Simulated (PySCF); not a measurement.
**Electron correlation in Bh⁷⁰⁺ (bohrium, charge +70)**

Starting occupation: [Kr] 4d1, 4d5/2 with m_j = +5/2. All numbers are calculated (PySCF 2.14, X2C-1e with screened-nucleus spin-orbit coupling, Gaussian nucleus, in an even-tempered Gaussian basis (15 s from 14 bohr⁻², ratio 2.8; 14 p from 19 bohr⁻², ratio 2.8; 9 d from 19 bohr⁻², ratio 2.8; 3 f from 66 bohr⁻², ratio 3)). Frozen: [Ar] 3d10; 9 electrons correlated; the 86 highest virtual spinors left out.

MP2 pair energies summed by pair of shells (mhartree):

| pair | energy | share (%) |
| --- | --- | --- |
| 4p3/2-4p3/2 | -91.34 | 34.9 |
| 4p1/2-4p3/2 | -78.63 | 30.1 |
| 4p1/2-4p1/2 | -20.93 | 8.0 |
| 4d5/2-4p3/2 | -19.54 | 7.5 |
| 4p3/2-4s1/2 | -15.88 | 6.1 |
| 4p1/2-4s1/2 | -11.47 | 4.4 |
| 4d5/2-4p1/2 | -9.91 | 3.8 |
| 4s1/2-4s1/2 | -8.17 | 3.1 |
| 4d5/2-4s1/2 | -5.65 | 2.2 |

Total MP2 correlation energy: -261.53 mhartree.

At this charge the one-electron X2C treatment keeps the bare 1/r₁₂, with no two-electron picture change or Breit term. The effect here is smaller than on the frozen 1s shell.
